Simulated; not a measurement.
Species: Li I. Configuration: [He] 2s1 (the NIST ground configuration). Calculated with a radial shooting solver on a logarithmic mesh with Libxc functionals: scalar-relativistic Kohn-Sham, PBE, spin-polarised, spherical densities, finite nucleus; open shells are filled with parallel spins first; Fermi nuclear charge, rms radius 2.444 fm.

Unscreened Slater integrals over Kohn-Sham orbitals (eV). They are taken over the spin-up orbitals.

\begin{tabular}{lr}
integral & value \\ \hline
F0(2s,2s) & 6.5138 \\
F0(2s,1s) & 9.0601 \\
G0(2s,1s) & 0.49642 \\
F0(1s,1s) & 44.431 \\
\end{tabular}

The run behind this needed 0.06 s of wall time on one thread of Arm Neoverse V2. The host was shared with other jobs.
